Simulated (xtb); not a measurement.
Someone meant to run GFN2-xTB with ALPB(water) (xtb) on C4H12GeO4, charge +1, doublet, at a GFN2-xTB geometry (a state made from the parent by changing its charge; the spin is typed, not shown lowest).

The xtb input:
```
$ xtb mol.xyz --gfn 2 --chrg 1 --uhf 1 --alpb water --json

# file mol.xyz
21

C    -0.85513469   -2.39736386   -1.34500677
O    -0.61226248   -1.01230050   -1.27899882
Ge    0.00000000    0.00000000   -0.00000000
O    -0.49832765    1.63148180   -0.35410778
Cc    -1.67529819    2.15005364   -0.92644339
O    -0.62638986   -0.63133520    1.49816796
C    -0.19686169   -0.48524951    2.83080031
O     1.73697999    0.01215390    0.13493863
C     2.72729457    0.73255974   -0.55935016
H    -1.61711855   -2.53317681   -2.12196376
H    -1.20340163   -2.80920433   -0.39789743
H     0.04495039   -2.92536068   -1.68113069
H    -2.42274453    2.34399118   -0.14822409
H    -2.09095230    1.49980038   -1.69606725
H    -1.39922740    3.12031997   -1.35666995
H     0.88802427   -0.43010566    2.91968300
H    -0.66091135    0.39812667    3.28491209
H    -0.57847750   -1.36166073    3.36838703
H     3.03870549    0.18324283   -1.45555731
H     2.40632965    1.73950962   -0.82571832
H     3.59482344    0.77451758    0.11024668
```

Output, abridged:

```
########################################################################
[ERROR] Program stopped due to fatal error
-2- reading geometry input 'mol.xyz' failed
-1- Error: Cannot map symbol to atomic number
 --> mol.xyz:7:1-2
  |
7 | Cc    -1.67529819    2.15005364   -0.92644339
  | ^^ unknown element
  |
########################################################################
```

Question: What went wrong, and how is it mended?

Answer: The element symbol of atom 5 was typed as Cc. The program stops before any SCF cycle: `-1- Error: Cannot map symbol to atomic number`. Mend: type C.
```diff
-Cc    -1.67529819    2.15005364   -0.92644339
+C     -1.67529819     2.15005364    -0.92644339
```
The mended run converges to -32.49007 Eh.
